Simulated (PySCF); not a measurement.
## Worked example: refractive index and permittivity of the vapour

BH2Cl, SMILES BCl.

The structure is a stationary point at B3LYP-D3(BJ)/def2-TZVP.

HF/def2-TZVPD (PySCF) gives a mean static polarisability of 28.0 bohr³ and a dipole moment of 0.96 D. Take an ideal gas at 298.15 K and 0.1 bar, whether or not the substance is that volatile.

**Question.** Work out n − 1 in the optical limit and the static ε − 1.

**Answer.** 
Polarisability volume α' = 28.0 × 0.148185 = 4.15 Å³. Number density N = p/kT = 2.43e-6 Å⁻³.
Dilute limit of Lorentz–Lorenz: n − 1 = 2π N α' = 6.3e-5.
Orientation term of Debye: μ²/(3kT) = 8.098 Å³ × μ²(D²) = 7.46 Å³.
ε − 1 = 4π N (α' + μ²/3kT) = 0.00035. Orientation of the dipole supplies 64 % of the static response; it can't follow optical fields. Vibrational polarisation and dispersion are left out.
